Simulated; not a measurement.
`C[SiH2][SiH2][SiH2]F` and `F[SiH2][SiH3]` differ in one atom or group.

PBE0-D4/def2-TZVP geometries, multiplicity 1. Each molecule was computed in one conformer, which needn't be the lowest.

| property | `C[SiH2][SiH2][SiH2]F` |
| --- | --- |
| size of the dipole moment (ωB97M-V/def2-TZVPP) / D | 0.64 |
| size of the dipole moment (PBE/def2-TZVPP) / D | 0.58 |
| HOMO energy (ωB97M-V/def2-TZVPP) / eV | -9.80 |
| HOMO–LUMO gap (PBE/def2-TZVPP) / eV | 5.17 |
| HOMO energy (B3LYP/def2-TZVPP) / eV | -7.63 |
| HOMO energy (PBE0/def2-TZVPP) / eV | -7.83 |

(1) What does the change do to each property? (Estimate.)

Results:

(1) Computed: 
```
                                          property  `F[SiH2][SiH3]`  shift
size of the dipole moment (ωB97M-V/def2-TZVPP) / D             1.21   0.57
    size of the dipole moment (PBE/def2-TZVPP) / D             1.14   0.56
             HOMO energy (ωB97M-V/def2-TZVPP) / eV           -10.46  -0.66
               HOMO–LUMO gap (PBE/def2-TZVPP) / eV             5.68   0.51
               HOMO energy (B3LYP/def2-TZVPP) / eV            -8.21  -0.58
                HOMO energy (PBE0/def2-TZVPP) / eV            -8.41  -0.58
```

With PBE0 the HOMO falls by 0.58 eV and the LUMO rises by 0.07 eV, so the gap widens by about 0.65 eV. PBE moves the HOMO by -0.48 eV and ωB97M-V by -0.66 eV. Dipoles are sizes alone; their direction can turn.

B3LYP here is the variant with VWN-RPA as its local correlation; programs differ in this.

Positive LUMOs are unbound, so they and the gaps depend on the basis.

Wall times of runs on species here (8 to 14 atoms): PBE0-D4/def2-TZVPP single point (2 runs), 1.9 to 2.1 s each on 2 threads, plus one NVIDIA H100 GPU for one of the runs; PBE0-D4/def2-TZVP vibrational analysis, 40 s on 2 threads. The processor was AMD EPYC 7R13 (where recorded). Some hosts and some GPUs were shared, and the program was a development build.
